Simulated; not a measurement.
Reaction (hydrogenolysis of the Si–F bond): `F[SiH2][CH2][AlH2]` + H₂ → `[AlH2][CH2][SiH3]` + H–F

Isolated molecules relaxed with PBE0-D4/def2-TZVP; ΔE leaves out vibrations. CCSD(T)/CBS adds triple-zeta CCSD(T) − MP2 to the extrapolated MP2 energy (def2 sets, frozen cores). This one scheme is used for every species. One conformer a species, not always the lowest.

`F[SiH2][CH2][AlH2]`:

Cartesian coordinates in Å:
```
F -1.313 -1.478 -1.982
Si -0.831 -1.069 -0.507
C 0.236 0.430 -0.545
Al 0.918 1.067 1.172
H -2.059 -0.832 0.295
H -0.095 -2.237 0.043
H 1.096 0.214 -1.190
H -0.345 1.243 -0.998
H 2.321 0.550 1.700
H 0.073 2.113 2.013
```

H₂:

```xyz
2

H    -0.219   -0.081    0.291
H     0.219    0.081   -0.291
```

`[AlH2][CH2][SiH3]`:

Cartesian coordinates in Å:
```
Al 1.771 -0.279 0.101
C 0.075 0.100 -0.781
Si -1.384 0.152 0.381
H 2.655 0.916 0.659
H 2.254 -1.781 0.274
H 0.132 1.070 -1.288
H -0.127 -0.669 -1.535
H -1.180 1.200 1.421
H -1.532 -1.153 1.085
H -2.665 0.444 -0.317
```

H–F:

```xyz
2

F     0.376    0.226    0.139
H    -0.376   -0.226   -0.139
```

```tsv
species	CCSD(T)/def2-SVP energy (Eh)
`F[SiH2][CH2][AlH2]`	-671.98007
H₂	-1.16345
`[AlH2][CH2][SiH3]`	-572.96472
H–F	-100.13914
```

**Question.** Work out ΔE.

**Answer.** ΔE = (-572.96472) + (-100.13914) − (-671.98007) − (-1.16345) = 0.03966 Eh = +24.9 kcal/mol. CCSD(T)/CBS gives +28.5 kcal/mol.

Largest T1 diagnostic among the species: 0.011.

At CCSD(T), def2-SVP lies −3.7 kcal/mol from the extrapolated value and def2-TZVPP −0.6 kcal/mol. From r2SCAN to r2SCAN0 (25 % exact exchange), in def2-TZVPP and without D4, ΔE moves by −1.0 kcal/mol. Leaving LDA and LC-ωPBE aside and taking each functional with its dispersion term where it has one, the values, not all of them listed here, spread over 3.6 kcal/mol, from HSE06-D4 to r2SCAN-D4.

Wall times of runs on species here (2 to 10 atoms): CCSD(T)/def2-SVP single point (4 runs), 0.1 to 3.6 s each; PBE0-D4/def2-TZVPP single point (4 runs), 0.05 to 4.3 s each; r2SCAN-D4/def2-TZVPP single point (4 runs), 0.2 to 8 s each; PBE0-D4/def2-TZVP relaxation (4 runs), 0.15 to 46 s each; CCSD(T)/def2-TZVPP single point (4 runs), 0.1 s to 1.9 min each; PBE0-D4/def2-TZVP vibrational analysis (4 runs), 0.15 s to 2.9 min each. They ran on 2 threads of Arm Neoverse V1 or Intel Xeon 6975P-C (where recorded). Some hosts were shared with other jobs. The program was a development build.
